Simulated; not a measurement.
`F[SiH2][SiH](F)S` + HI → `F[SiH](S)I` + `F[SiH3]` at 500 K and 1 bar (cleavage of the Si–Si bond).

Gas-phase electronic energies from the program, PBE0-D4/def2-TZVP geometries. CCSD(T)/CBS is the MP2 limit (def2-TZVPP, def2-QZVPP) plus CCSD(T) − MP2 in def2-TZVPP, frozen cores. This one scheme is used for every species. Elements past krypton have def2 core potentials. For I outer-core shells are correlated without core-valence functions, which leaves a few kJ/mol of doubt a bond. Each species was taken in one conformer, which may not be the lowest.

```tsv
species	CCSD(T)/CBS energy (Eh)	H − E (kJ/mol)	S (J/(mol·K))
`F[SiH2][SiH](F)S`	-1178.07420	160.7	441.9
HI	-298.03592	28.6	221.6
`F[SiH](S)I`	-1085.42501	96.6	393.7
`F[SiH3]`	-390.72345	94.1	267.5
```

H − E and S are ideal-gas, rigid-rotor, harmonic terms from PBE0-D4/def2-TZVP, for one conformer and one mirror image of each species. 1 Eh = 2625.50 kJ/mol, R = 8.31446 J/(mol·K).

Task: By hand: ΔE, ΔH, ΔS and ΔG.

Result: ΔE = (-1085.42501) + (-390.72345) − (-1178.07420) − (-298.03592) = -0.03834 Eh = -100.7 kJ/mol. Δ(H − E) = 96.6 + 94.1 − 160.7 − 28.6 = 1.4, so ΔH = -99.3 kJ/mol. ΔS = 393.7 + 267.5 − 441.9 − 221.6 = -2.3 J/(mol·K). ΔG = -99.3 − 500 × (-2.3)/1000 = -98.1 kJ/mol.

Task: By hand: the equilibrium constant, and the temperature at which ΔG would vanish if ΔH and ΔS stayed fixed.

Result: log₁₀ K = −ΔG/(RT ln 10) = 10.2. ΔG = 0 at ΔH/ΔS = 43174 K, far beyond where these terms or the molecules hold.

The number of gas molecules stays the same, so ΔS is small and ΔH decides. A doubt of 5 kJ/mol in ΔE shifts log₁₀ K by 0.5 here. Other conformers and mirror images would add mixing entropy, several J/(mol·K) or more a flexible species. Modes under 60 cm⁻¹, often nearly free rotors, make the harmonic entropy too high. These are equilibria of isolated gas molecules and say nothing of rates. Largest T1 diagnostic: 0.012 (customary marks: 0.02 for closed shells, 0.045 for open ones).

Wall times of runs on species here (2 to 9 atoms): PBE0-D4/def2-TZVPP single point (4 runs), 0.35 to 3.4 s each; MP2/def2-QZVPP single point (2 runs), 14 to 19 s each; PBE0-D4/def2-TZVP relaxation (4 runs), 2 to 38 s each; PBE0-D4/def2-TZVP vibrational analysis (4 runs), 3.6 s to 2.1 min each. They ran on 2 to 4 threads of Arm Neoverse V1 or Arm Neoverse V2 (where recorded). Some hosts were shared, so the times are rough. The program was a development build.
